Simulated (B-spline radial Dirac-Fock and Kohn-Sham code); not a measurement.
K-line shifts caused by a second vacancy in Hs⁺

System: hassium as Hs⁺, 1s2 2s2 2p6 3s2 3p6 3d10 4s2 4p6 4d10 4f14 5s2 5p6 5d10 5f14 6s2 6p6 6d5 7s2 (predicted ground configuration).

Calculated with a radial atomic solver, using Dirac-Fock (average of configuration) total-energy differences with a finite nucleus, the Breit interaction including its frequency dependence, and self-energy and vacuum-polarisation corrections. Each two-hole energy is an average over J within one jj subconfiguration, not an observable level; in light atoms, where LS coupling holds, the j-resolved values are not observed lines, and for a K spectator the Kα1 hypersatellite is nearly forbidden. Correlation energy is missing from these numbers.

Lines without a spectator: Kα2 (K-L2) 139323.6 eV, Kα1 (K-L3) 148041.1 eV, Kβ3 (K-M2) 164226.3 eV, Kβ1 (K-M3) 166330.8 eV. Shifts in eV with one spectator hole (a dash: not computed, or left out as unreliable):

| spectator hole | Kα2 | Kα1 | Kβ3 | Kβ1 |
| --- | --- | --- | --- | --- |
| K (1s) | +1921.4 | +2287.6 | +2564.5 | +2653.8 |
| L2 (2p1/2) | +304.5 | +484.6 | – | +754.6 |
| L3 (2p3/2) | +118.4 | +169.5 | +365.4 | – |
| M2 (3p1/2) | – | +88.5 | +132.7 | +162.0 |
| M3 (3p3/2) | +22.19 | – | +72.7 | +81.0 |
| M4 (3d3/2) | +4.68 | +5.05 | – | – |
| M5 (3d5/2) | -1.67 | +5.85 | – | – |
